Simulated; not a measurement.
Results of a calculation; reference values are marked as such.
Ag, configuration [Kr] 4d10 5s1.

Code: a radial shooting solver on a logarithmic mesh with Libxc functionals. Model: Dirac Kohn-Sham, exchange-only LDA, spin-unpolarised, spherical densities, finite nucleus; Fermi nuclear charge, rms radius 4.5454 fm.

Energy parts (eV):
total: -144431.793
kinetic: 151196.218
electron-nucleus: -350596.612
Hartree: 58776.225
exchange: -3807.624

Orbitals (lengths in bohr, moments of r in powers of bohr; <r^-3> diverges for s and p1/2; r(max) is where P^2 peaks; r(90%) holds 90 % of the orbital's charge):
orbital  occ.  eigenvalue (eV)      <r^4>  r(90%)  <r^-3>   r(max)
1s1/2       2        -25280.34  4.466e-06  0.0559       -  0.02018
2s1/2       2        -3720.663  0.0007929   0.209       -   0.1142
2p1/2       2        -3459.610  0.0005157   0.187       -  0.08820
2p3/2       4        -3284.570  0.0005944   0.194    3491  0.09246
3s1/2       2        -680.4163    0.03732   0.544       -   0.3332
3p1/2       2        -576.4330    0.03691   0.544       -   0.3194
3p3/2       4        -545.5470    0.04136   0.559   626.2   0.3294
3d3/2       4        -360.6922    0.03744   0.545   96.28   0.2718
3d5/2       6        -354.4665    0.03882   0.550   90.63   0.2747
4s1/2       2         -93.6839      1.347    1.33       -   0.8217
4p1/2       2         -60.8716      1.933    1.45       -   0.8585
4p3/2       4         -55.7147      2.215    1.50   104.3   0.8840
4d3/2       4          -6.7416      14.79    2.31   8.922    1.031
4d5/2       6          -6.1843      16.43    2.37   8.219    1.043
5s1/2       1          -3.7716      261.2    4.94       -    2.514
5p1/2       0          -0.3233       5350    9.99       -    3.858
5p3/2       0          -0.2329       8310    11.0   1.732    4.116

The highest occupied level is 5s1/2 at -3.772 eV. The density falls to 0.001 e/bohr^3 at r = 4.29 bohr. Summed over all electrons, <r^2> = 49.37 bohr^2, which gives a Langevin (diamagnetic) susceptibility term of -39.1 x 10^-6 cm^3/mol.

Time and hardware: the calculation behind this needed 0.18 s of wall time on one thread (processor not recorded).
